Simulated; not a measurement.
Reaction (cleavage of the B–Si bond): `B[SiH]1CC1=C` + `C[AsH][SiH3]` → `B[As](C)[SiH3]` + `C=C1C[SiH2]1`

Gas-phase electronic energies from the program, PBE0-D4/def2-TZVP geometries. CBS: MP2 limit from def2 TZ/QZ plus the TZ coupled-cluster correction, frozen cores. DFT in def2-TZVPP. B3LYP here is the variant with VWN-RPA as its local correlation; programs differ in this. For As outer-core shells are correlated without core-valence functions, which leaves a few kJ/mol of doubt a bond. Scalar relativity is left out up to krypton. Close contacts that the SMILES don't draw, and that count in the energies: H···B 1.36 Å in `B[As](C)[SiH3]`.

`B[SiH]1CC1=C`:

Cartesian coordinates in Å:
```
B -0.521 -2.163 0.667
Si 0.162 -0.369 1.066
C 1.309 0.429 -0.236
C -0.098 0.841 -0.319
C -0.894 1.609 -1.037
H -1.054 -2.871 1.468
H -0.424 -2.542 -0.462
H 0.255 0.223 2.421
H 2.017 1.162 0.146
H 1.712 -0.205 -1.022
H -0.511 2.199 -1.868
H -1.954 1.688 -0.823
```

`C[AsH][SiH3]`:

Z-matrix (Å, degrees):
```
C
As 1 1.980
H 1 1.089 2 112.6
H 1 1.090 2 108.4 3 121.4
H 1 1.090 2 108.2 3 -121.1
Si 2 2.360 1 96.1 3 46.4
H 2 1.525 1 96.2 3 -46.2
H 6 1.487 2 109.8 1 -168.6
H 6 1.488 2 108.4 1 72.7
H 6 1.489 2 112.3 1 -46.9
```

`B[As](C)[SiH3]`:

Z-matrix (Å, degrees):
```
B
Si 1 2.169
As 1 2.129 2 63.7
H 1 1.196 2 121.9 3 101.5
H 1 1.360 2 49.3 3 172.0
H 1 1.197 2 111.8 3 -104.5
H 2 1.481 1 119.1 3 -109.5
H 2 1.479 1 113.2 3 113.8
C 3 1.990 1 98.2 2 91.6
H 9 1.090 3 109.3 1 -158.4
H 9 1.089 3 112.9 1 -36.0
H 9 1.090 3 107.0 1 83.5
```

`C=C1C[SiH2]1`:

Cartesian coordinates in Å:
```
C -0.319 0.157 -1.735
C -0.092 0.102 -0.436
C 0.274 -0.957 0.573
Si 0.064 0.772 1.246
H -0.259 -0.730 -2.364
H -0.576 1.090 -2.226
H 1.274 -1.382 0.495
H -0.483 -1.710 0.790
H -1.146 1.104 2.030
H 1.261 1.554 1.627
```

Q: Is it downhill or uphill in electronic energy at CCSD(T)/CBS, and by how much? (Estimate.)

A: Computed: Downhill: ΔE = -11.4 kcal/mol.

Q: What do these levels give: ωB97M-V, PBE0, B3LYP, MP2/def2-TZVPP, CCSD/def2-TZVPP, CCSD(T)/def2-TZVPP? (An estimate is asked.)

A: The calculation gave: ωB97M-V -11.7, PBE0 -12.5, B3LYP -6.4, MP2/def2-TZVPP -14.4, CCSD/def2-TZVPP -8.7, CCSD(T)/def2-TZVPP -10.5 kcal/mol.

Largest T1 diagnostic among the species: 0.016.

The D4 term adds −1.2 kcal/mol with B3LYP and −0.5 kcal/mol with PBE0; it sums over pairs of atoms, weighted by their polarisabilities, and B3LYP, whose exchange is more repulsive, gets the larger term. In def2-TZVPP, CCSD(T) changes the Hartree–Fock value by −13.3 kcal/mol (the triples alone add −1.8 kcal/mol) and MP2 changes it by −17.2 kcal/mol.

Wall-clock times of runs on species here (10 to 12 atoms): PBE0-D4/def2-TZVPP single point (4 runs), 1.9 to 2.9 s each; B97M-V/def2-TZVPP single point (2 runs), 5.5 to 11 s each; wB97M-V/def2-TZVPP single point (4 runs), 7.5 to 12 s each; PBE0-D4/def2-TZVP relaxation (4 runs), 11 to 25 s each; CCSD(T)/def2-TZVPP single point (4 runs), 55 s to 1.7 min each; PBE0-D4/def2-TZVP vibrational analysis (2 runs), 80 s to 2.2 min each. They ran on 2 to 4 threads of Arm Neoverse V2 or Intel Xeon Platinum 8488C. The hosts were shared, so the times are rough. The program was a development build.
